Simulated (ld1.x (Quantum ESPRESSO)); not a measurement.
Scattering properties, PAW potential for lutetium (Lu)

- Element: Lu
- Generator: ld1.x (Quantum ESPRESSO) 7.5
- Type: PAW
- Functional: PBE
- Relativity: scalar-relativistic
- Frozen core: [Kr] 4d10
- Valence charge: 25
- Reference configuration: 4f14 5s2 5p6 5d1 6s1 6p0 (charge +1)
- Partial waves: 5s (bound): rcut 1.50, rcutus 1.80 bohr; 6s (bound): rcut 1.50, rcutus 1.80 bohr; 5p (bound): rcut 1.80, rcutus 2.25 bohr; 6p (bound, empty): rcut 1.80, rcutus 2.25 bohr; 5d (bound): rcut 3.35, rcutus 3.75 bohr; 5d channel at 1.65 Ry: rcut 3.35, rcutus 3.75 bohr; 4f (bound): rcut 0.95, rcutus 1.30 bohr; 4f channel at -0.8 Ry: rcut 0.95, rcutus 1.30 bohr
- Local potential: all-electron potential smoothed inside 1.35 bohr (lloc = -1)
- Core correction: a·sin(br)/r model core inside 0.95 bohr
- Augmentation charge: PSQ, inside the norm-conserving radii

The phase is arctan(r·u′/u) with u = r·R(r), unwrapped; energies in Ry, scanned from -7 to 5 Ry. A pole is an energy at which the radial function vanishes at the test radius. The pseudo phase is shifted by a multiple of π to meet the all-electron one at the reference energy, and phase errors are pseudo minus all-electron; the curves can meet again beyond the range given. Levels narrower than the energy grid can be missing from the lists of poles.

| channel | radius (bohr) | reference energy (Ry) | poles, all-electron | poles, pseudo | unbroken range about the reference energy with phases within 0.05 rad | phase error 1 Ry above the reference energy (rad) |
| --- | --- | --- | --- | --- | --- | --- |
| s | 4.03 | -0.75 | -0.26, 3.19 | -0.26, 3.23 | below 4.9 | +0.000 |
| p | 4.03 | -0.44 | -2.81, 0.49, 4.20 | -2.81, 0.47, 3.57 | below 1.5 | -0.004 |
| d | 4.03 | -0.58 | -0.43, 1.94 | -0.43, 1.94, 4.90 | below 0.4 | -0.058 |
| f | 4.03 | -1.20 | -1.19, 1.37, 4.27 | -1.19, 1.37, 4.27 | the whole range | -0.000 |

The ghost test of this file was not conclusive. Its overlap operator is not positive definite in a basis up to 400 Ry (lowest eigenvalue s -0.10, p -0.24), so the file is unfit for use: the generalised eigenproblem breaks down once the basis is large enough, and its test numbers describe a broken file.

Phases in the d channel:

| E (Ry) | all-electron | pseudo |
| --- | --- | --- |
| -7.00 | 1.474 | 1.474 |
| -6.48 | 1.470 | 1.470 |
| -5.96 | 1.465 | 1.465 |
| -5.44 | 1.460 | 1.460 |
| -4.92 | 1.454 | 1.454 |
| -4.40 | 1.446 | 1.446 |
| -3.88 | 1.437 | 1.437 |
| -3.36 | 1.425 | 1.425 |
| -2.84 | 1.410 | 1.410 |
| -2.32 | 1.389 | 1.388 |
| -1.80 | 1.355 | 1.354 |
| -1.28 | 1.286 | 1.284 |
| -0.76 | 0.845 | 0.840 |
| -0.24 | -1.739 | -1.744 |
| 0.28 | -2.163 | -2.192 |
| 0.80 | -4.108 | -4.134 |
| 1.32 | -4.573 | -4.574 |
| 1.84 | -4.696 | -4.696 |
| 2.36 | -4.774 | -4.779 |
| 2.88 | -4.867 | -4.901 |
| 3.40 | -5.116 | -5.827 |
| 3.92 | -7.078 | -7.650 |
| 4.44 | -7.656 | -7.796 |
| 4.96 | -7.766 | -7.860 |

Run time: the run behind this needed 3 s on one thread (processor not recorded).
